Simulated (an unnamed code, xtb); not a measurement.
Species: CuBr2, net charge 0, doublet state. The spin state was set by rule; other spins were not relaxed. SMILES: [Br][Cu][Br]

Atoms: Cu1, Br2, Br3. Bonds: Cu1-Br2, Cu1-Br3.

Optimised bond lengths (Å) and angles (degrees) at several levels: GFN-FF with xtb; GFN1-xTB with xtb; GFN2-xTB with xtb; B3LYP-D3(BJ)/def2-TZVP with the unnamed code.

```json
[
 {"coordinate": "Cu1-Br2", "GFN-FF": "2.304", "GFN1-xTB": "2.222", "GFN2-xTB": "2.211", "B3LYP-D3(BJ)/def2-TZVP": "2.224"},
 {"coordinate": "Br2-Cu1-Br3", "GFN-FF": "180.0", "GFN1-xTB": "180.0", "GFN2-xTB": "180.0", "B3LYP-D3(BJ)/def2-TZVP": "180.0"}
]
```
